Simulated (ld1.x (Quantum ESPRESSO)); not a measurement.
## Pseudopotential generation for At (Z = 85): TM, BP86, fully relativistic.

At (Z = 85), norm-conserving Troullier–Martins (Kleinman–Bylander form), made with ld1.x (Quantum ESPRESSO) 7.5 (BP86, fully relativistic). Core [Xe] 4f14 5d10, reference 6s2 6p3.5 (charge +1.5). Waves: 6p (bound): rc 2.30 bohr; 6d channel at -0.18 Ry: rc 2.40 bohr; 6s (bound): rc 1.80 bohr. Local part: the s channel. Core correction: a·sin(br)/r model core, default radius (core density twice the valence density).

Open shells are filled in proportion to 2j + 1 (rel_dist='average').

Poles of the logarithmic derivatives, all-electron (AE) and pseudo (PS). s: poles at -1.5 (AE) and -1.5 (PS) Ry. p1/2: poles at -0.2 (AE) and -0.3 (PS) Ry. p3/2: poles at 0.5 (AE) and 0.5 (PS) Ry. d3/2: poles at 3.0 (AE) and 2.4 (PS) Ry. d5/2: poles at -3.7, 3.2 (AE) and 2.3 (PS) Ry. Test radius 2.59 bohr.

- Cutoffs needed: 35 Ry and 55 Ry (the cutoffs (Ry, on a coarse ladder) from which the occupation-weighted sum of valence levels, in a spherical-Bessel basis at the reference potential, stays within 10 and 1 mRy of its value at 400 Ry)
- Ghost test: no extra level below or beside the all-electron valence levels (p1/2, p3/2, d3/2, d5/2, s, f tested) (spherical-Bessel basis up to 400 Ry, 20 bohr box)
- Largest excitation error: -37 meV (all-electron minus pseudo) for 6s2 6p2, out of 7 test configurations

Timing: the run behind this took 2 s of wall time on one thread (processor not recorded).
